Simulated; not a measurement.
Reactions of `[F][Ge]([F])([F])[Br]`.

Isolated molecules relaxed with PBE0-D4/def2-TZVP; ΔE leaves out vibrations. CCSD(T)/CBS adds triple-zeta CCSD(T) − MP2 to the extrapolated MP2 energy (def2 sets, frozen cores). This one scheme is used for every species, atoms too. DFT in def2-TZVPP. Open shells (•) are unrestricted, without spin–orbit coupling. Spin–orbit coupling would lower the free atoms: a little for F; clearly for Br. def2 core potentials past Kr. Bonds to Br, Ge, I are less sure, by a few kJ/mol each and by 10 to 20 or more in all where they break to atoms, as the def2 sets lack core-valence functions. Scalar relativity is left out up to krypton. One conformer a species, not always the lowest.

```
                                                                         reaction  MP2/CBS(def2) (kJ/mol)  PBE0-D4 (kJ/mol)
                                   `[F][Ge]([F])([F])[Br]` → `FBr` + `[F][Ge][F]`                     430               406
                     `[F][Ge]([F])([F])[Br]` + H–F → `[F][Ge]([F])([F])[F]` + HBr                      27                25
       `[F][Ge]([F])([F])[Br]` + dimethylamine → `C[N](C)[Ge]([F])([F])[F]` + HBr                      36                45
                               `[F][Ge]([F])([F])[Br]` → Br• + `[F][Ge]([F])[F]`•                     394               357
                    `[F][Ge]([F])([F])[Br]` + HCl → `[F][Ge]([F])([F])[Cl]` + HBr                       9                 8
                               `[F][Ge]([F])([F])[Br]` → F• + `[F][Ge]([F])[Br]`•                     575               507
`[F][Ge]([F])([F])[Br]` + `FC(Cl)(Cl)I` → `[F][Ge]([F])([F])[I]` + `FC(Cl)(Cl)Br`                       4                -1
                                     `[F][Ge]([F])([F])[Br]` → F₂ + `[F][Ge][Br]`                     740               683
                  `[F][Ge]([F])([F])[Br]` + CH₄ → `[CH3][Ge]([F])([F])[Br]` + H–F                      36                41
                   `[F][Ge]([F])([F])[Br]` + HBr → `[F][Ge]([F])([Br])[Br]` + H–F                     -27               -24
```

Problem. Give the CCSD(T)/CBS values in the same order. (An estimate is asked.)

Solution. Computed: 405, 22, 34, 380, 8, 543, 4, 699, 38, -21 kJ/mol.

Largest T1 diagnostic: 0.015, for `[F][Ge][F]`.

Wall-clock times of runs on species here (2 to 13 atoms): PBE0-D4/def2-TZVPP single point (20 runs), 0.15 to 8.5 s each on 2 to 4 threads, plus one NVIDIA H100 GPU for one of the runs; PBE0-D4/def2-TZVP relaxation (20 runs), 0.65 to 53 s each on 2 to 4 threads, plus one NVIDIA H100 GPU for one of the runs; CCSD(T)/def2-TZVPP single point (20 runs), 0.25 s to 8.4 min each on 2 to 4 threads, plus one NVIDIA H100 GPU for one of the runs; PBE0-D4/def2-TZVP vibrational analysis (20 runs), 1.2 s to 4.7 min each on 2 to 4 threads, plus one NVIDIA H100 GPU for one of the runs. They ran on various AMD EPYC, Arm Neoverse and Intel Xeon processors (where recorded). Some hosts and some GPUs were shared with other jobs. The program was a development build.
